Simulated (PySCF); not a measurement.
C4H10O, charge -1, doublet, at the geometry of the source list (a state made from the parent by changing its charge; the spin is typed, not shown lowest) (in this run its highest filled SCF level lies above zero, so its values depend strongly on the basis, on diffuse functions most of all). Base run: M062X/3-21G (PySCF).

PySCF was given this input:
```python
from pyscf import gto, scf, dft

mol = gto.M(
    atom='''
C    -2.19060000   -0.09530000    0.21800000
C    -0.85850000   -0.04340000   -0.51960000
C     0.31850000    0.01870000    0.44880000
C     1.65600000    0.07090000   -0.28060000
O     2.69010000    0.12660000    0.68120000
H    -2.23690000   -0.97320000    0.85780000
H    -3.01690000   -0.13920000   -0.48710000
H    -2.31530000    0.78760000    0.84010000
H    -0.83720000    0.83350000   -1.17070000
H    -0.75880000   -0.92780000   -1.15310000
H     0.23690000    0.90320000    1.08190000
H     0.31520000   -0.85680000    1.09950000
H     1.69000000    0.95740000   -0.93150000
H     1.76920000   -0.82190000   -0.91370000
H     3.53840000    0.15980000    0.22900000
''',
    basis='3-21g',
    charge=-1,
    spin=1,
    verbose=5,
)

mf = dft.UKS(mol)
mf.xc = 'm062x'
mf.kernel()
mf.analyze()
```

Each row names what was changed in the base input (with any setting that the change needs).

```json
[
 {"change": "base", "ΔE vs base (mEh)": "0.000", "fitting functions": "-"},
 {"change": "auxbasis = even-tempered beta=3.0", "ΔE vs base (mEh)": "-6.174", "fitting functions": "225"},
 {"change": "auxbasis = def2-universal-jkfit", "ΔE vs base (mEh)": "0.017", "fitting functions": "557"},
 {"change": "auxbasis = default (with mf = mf.density_fit())", "ΔE vs base (mEh)": "0.017", "fitting functions": "557"},
 {"change": "auxbasis = cc-pvqz-jkfit", "ΔE vs base (mEh)": "-0.006", "fitting functions": "1040"},
 {"change": "auxbasis = cc-pvtz-ri", "ΔE vs base (mEh)": "-0.026", "fitting functions": "705"},
 {"change": "auxbasis = def2-tzvp-ri", "ΔE vs base (mEh)": "-0.215", "fitting functions": "530"},
 {"change": "auxbasis = def2-svp-ri", "ΔE vs base (mEh)": "-7.686", "fitting functions": "380"},
 {"change": "exchange = seminumerical (SGX) (with mf = sgx.sgx_fit(mf, auxbasis='def2-universal-jfit'); with mf.with_df.dfj = True)", "ΔE vs base (mEh)": "-0.677", "fitting functions": "355"},
 {"change": "auxbasis = cc-pvtz-jkfit", "ΔE vs base (mEh)": "-0.024", "fitting functions": "695"}
]
```

A fitting set is made for a task (jfit for Coulomb, jkfit for Coulomb and exchange, ri for correlation) and for a family of orbital bases.

Open shells are given as the SCF converged; they aren't shown to be the lowest states, and a large step between rows can be another state.
